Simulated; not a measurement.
Q: Predict a relaxed structure of trans-Ti(py)2Br4 (C10H10Br4N2Ti), charge 0, singlet, at r2SCAN-D4/def2-SVP.

A: 
Cartesian coordinates in Å:
```
Br 0.0091 2.3571 0.6954
Br 0.1161 -2.3671 -0.6484
Br 0.7691 0.6537 -2.2393
Br -0.8965 -0.6454 2.1971
C -2.5041 1.2528 -1.4161
C -3.8047 1.3927 -1.8939
C -4.7221 0.3652 -1.6675
C -4.2994 -0.7656 -0.9669
C -2.9826 -0.8278 -0.5182
C 3.0563 -0.7088 -0.0302
C 4.3778 -0.8254 0.3934
C 4.7230 -0.3649 1.6651
C 3.7274 0.1988 2.4647
C 2.4298 0.2838 1.9663
N -2.0978 0.1627 -0.7386
N 2.0971 -0.1627 0.7406
Ti -0.0005 -0.0001 0.0014
H -1.7519 2.0286 -1.5726
H -4.0816 2.2995 -2.4361
H -5.7506 0.4446 -2.0316
H -4.9751 -1.5990 -0.7619
H -2.6087 -1.6905 0.0370
H 2.7394 -1.0588 -1.0148
H 5.1166 -1.2746 -0.2740
H 5.7522 -0.4439 2.0273
H 3.9417 0.5747 3.4676
H 1.6198 0.7202 2.5543
```
The metal has 6 neighbours: Br 2.46 Å, Br 2.46 Å, Br 2.46 Å, Br 2.46 Å, N 2.23 Å, N 2.23 Å. This is one stationary point.

The restricted singlet is unstable towards broken spin symmetry in Hartree–Fock (as tested in another run); at r2SCAN-D4/def2-SVP this wasn't settled.

The r2SCAN-D4/def2-SVP relaxation behind this (27 atoms in its input) needed 35 s of wall time on one NVIDIA H100 GPU, with 2 threads of AMD EPYC 7R13. The host and GPU were shared, and the program was a development build.
